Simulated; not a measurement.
Q: Coulomb parameter of the 6d shell of neutral seaborgium in the model configuration [Rn] 5f14 6d5 7s1, as a second difference U = [E(n + 0.25) + E(n - 0.25) - 2 E(n)] / (0.25)^2 with all orbitals relaxed. "Bare": the charge of the atom changes with n. "Screened": the 7s shell takes up the change at fixed total charge, which measures U(6d,6d) + U(7s,7s) - 2 U(6d,7s). All-electron calculation, Dirac Kohn-Sham, PBE, spin-unpolarised, spherical densities, point nucleus; open shells are shared between the two j in proportion to 2j + 1. Program: a radial shooting solver on a logarithmic mesh with Libxc functionals. Estimate both.

A: U(bare) = 6.693 eV, U(screened by 7s) = 0.188 eV. The step up makes a negative ion, whose loosely bound charge lowers the bare value.

Run times: 5 timed runs behind this took 0.31 to 0.33 s of wall time each (median 0.32 s), on one thread (processor not recorded).
